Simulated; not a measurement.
Saddle point of CH2BrClF (charge -1), singlet ([CH₂ClF ([F][CH2][Cl]) + Br]⁻ → [CH₂BrF ([F][CH2][Br]) + Cl]⁻; bonds formed: C2–Br4; bonds broken: Cl1–C2), PBE0-D4/def2-TZVPD structure:

Cl1  (-1.039, -2.106, 0.414)
C2  (-0.010, 0.013, -0.067)
F3  (-0.299, 0.064, -1.341)
Br4  (1.197, 2.132, 0.161)
H5  (0.892, -0.494, 0.213)
H6  (-0.740, 0.391, 0.620)
(Å)

Energies are electronic, without zero-point energy. Barriers and step energies count from the start structure reached by relaxing down the imaginary mode; all methods use the PBE0-D4 structures, on which another method's saddle can fall below an end. Program: an electronic-structure code. Basis: def2-TZVPPD, with def2-QZVPPD for the basis limit. Cores are frozen in the correlated methods. Filled d shells of the heavier atoms are correlated. The def2 sets are not built for correlating such inner shells, so the correlated values are less sure here. B3LYP uses VWN-RPA correlation. Extrapolation: Hartree–Fock as exp(−7.88 √X), correlation as X^−2.97.

```csv
method,barrier (eV),step energy (eV)
SPW92,0.471,0.315
PBE-D4,?,0.290
BLYP-D4,0.408,0.258
r2SCAN-D4,0.529,0.324
B97M-V,?,0.290
PBE0-D4,0.698,0.352
B3LYP-D4,0.595,0.313
r2SCAN0-D4,0.706,0.369
BHLYP-D4,0.804,0.375
CAM-B3LYP-D4,0.785,0.351
wB97X-V,0.887,0.366
wB97M-V,0.818,0.357
B2PLYP,0.710,0.328
PBE-QIDH,0.851,0.370
RPA on PBE,0.733,0.298
HF,?,0.467
MP2,0.880,0.313
CCSD,0.926,0.338
CCSD(T),0.836,0.319
```

**Question.** Fill in the withheld barriers. (To be estimated.)

**Answer.** By the calculation: HF 1.024; B97M-V 0.634; PBE-D4 0.485 eV. Each is the energy of the saddle less that of the start structure, by the same method.

For comparison, the barrier by CCSD(T) at an estimated basis limit (MP2 extrapolated from triple and quadruple zeta, plus CCSD(T) − MP2 in triple zeta) is 0.834 eV.

The T1 diagnostic stays at or below 0.015. The start structure is not quite a true minimum (one mode of 49i cm⁻¹). The end structure is not quite a true minimum (one mode of 62i cm⁻¹).

Labels in which every atom is bracketed show which atoms are joined, not bond orders.

For scale, one of the runs: CCSD(T)/def2-TZVPPD, 219 basis functions, launched by `dft run in.yaml --threads 4 --pin off --events-out ev --progress --plain --max-ram 9574MiB`. The run took 94 s on 4 CPU threads of a Oxide Virtual Turin-like (shared host), with 3.5 GiB of host memory at its peak.
